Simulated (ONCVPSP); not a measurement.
**iridium (Ir) ONCV: all-electron and pseudo phase curves**

ONCVPSP 4.0.1 input, shortened (lines: element, Z, core and valence counts, functional; n l f; lmax; l rc ep ncon nbas qcut; lloc lpopt rc5 dvloc0; l nproj debl; icmod fcfact rcfact), PBEsol, scalar-relativistic:

```
  Ir 77.00    9    5  -116133      upf
    1    0    2.00
    2    0    2.00
    2    1    6.00
    3    0    2.00
    3    1    6.00
    3    2   10.00
    4    0    2.00
    4    1    6.00
    4    2   10.00
    4    3   14.00
    5    0    2.00
    5    1    6.00
    5    2    7.50
    6    0    1.50
    3
    0    1.80    0.00    3    6    6.60
    1    1.65    0.00    4    7    8.60
    2    1.80    0.00    4    9    7.60
    3    0.90    0.00    5   10   22.10
    3    5    0.90    0.00
    0    2    1.30
    1    2    3.50
    2    3    3.20
    3    0    1.80
    2    0.36    0.85
```

The phase is arctan(r·R′/R) of the radial function R(r), unwrapped; energies in Ha, scanned from -5 to 5 Ha. A pole is an energy at which the radial function vanishes at the test radius. The pseudo phase is shifted by a multiple of π to meet the all-electron one at the reference energy, and phase errors are pseudo minus all-electron; the curves can meet again beyond the range given. Levels narrower than the energy grid can be missing from the lists of poles.

Q: For each channel, where are the poles, and over which energies does the pseudopotential scatter like the atom?

A:

| channel | radius (bohr) | reference energy (Ha) | poles, all-electron | poles, pseudo | unbroken range about the reference energy with phases within 0.05 rad | phase error 1 Ha above the reference energy (rad) |
| --- | --- | --- | --- | --- | --- | --- |
| s | 1.83 | -0.22 | -3.39, 4.38 | -3.39, 3.26 | below 3.0 | -0.005 |
| p | 1.68 | -1.97 | -1.29 | -1.29 | the whole range | -0.000 |
| d | 1.83 | -0.23 | 0.86 | 0.86 | the whole range | -0.000 |
| f | 0.92 | -2.24 | -1.08 | -1.00 | -3.2 to 0.8 | +0.011 |

Note: ghosts flagged at negative energy: s at -952.2 eV, p at -486.7 eV; GHOST(+) flagged for s at 109.1 eV, d at 179.2 eV. A true bound ghost makes a file unfit for plane-wave use.

Phases in the p channel:

| E (Ha) | all-electron | pseudo |
| --- | --- | --- |
| -4.96 | 1.261 | 1.261 |
| -4.72 | 1.242 | 1.242 |
| -4.48 | 1.218 | 1.218 |
| -4.24 | 1.189 | 1.189 |
| -4.00 | 1.151 | 1.151 |
| -3.76 | 1.100 | 1.100 |
| -3.52 | 1.028 | 1.028 |
| -3.28 | 0.915 | 0.915 |
| -3.04 | 0.720 | 0.720 |
| -2.80 | 0.346 | 0.346 |
| -2.56 | -0.294 | -0.294 |
| -2.32 | -0.881 | -0.881 |
| -2.08 | -1.203 | -1.203 |
| -1.84 | -1.375 | -1.375 |
| -1.60 | -1.481 | -1.481 |
| -1.36 | -1.554 | -1.554 |
| -1.12 | -1.608 | -1.608 |
| -0.88 | -1.653 | -1.653 |
| -0.64 | -1.693 | -1.693 |
| -0.40 | -1.729 | -1.730 |
| -0.16 | -1.766 | -1.766 |
| 0.08 | -1.803 | -1.803 |
| 0.32 | -1.843 | -1.843 |
| 0.56 | -1.889 | -1.889 |
| 0.80 | -1.942 | -1.942 |
| 1.04 | -2.008 | -2.008 |
| 1.28 | -2.092 | -2.092 |
| 1.52 | -2.205 | -2.205 |
| 1.76 | -2.362 | -2.362 |
| 2.00 | -2.585 | -2.585 |
| 2.24 | -2.892 | -2.892 |
| 2.48 | -3.259 | -3.260 |
| 2.72 | -3.605 | -3.606 |
| 2.96 | -3.872 | -3.873 |
| 3.20 | -4.059 | -4.061 |
| 3.44 | -4.191 | -4.192 |
| 3.68 | -4.286 | -4.287 |
| 3.92 | -4.357 | -4.358 |
| 4.16 | -4.412 | -4.413 |
| 4.40 | -4.455 | -4.457 |
| 4.64 | -4.491 | -4.492 |
| 4.88 | -4.520 | -4.522 |

The ONCVPSP run behind this needed 5.3 s of wall time on one thread (processor not recorded).
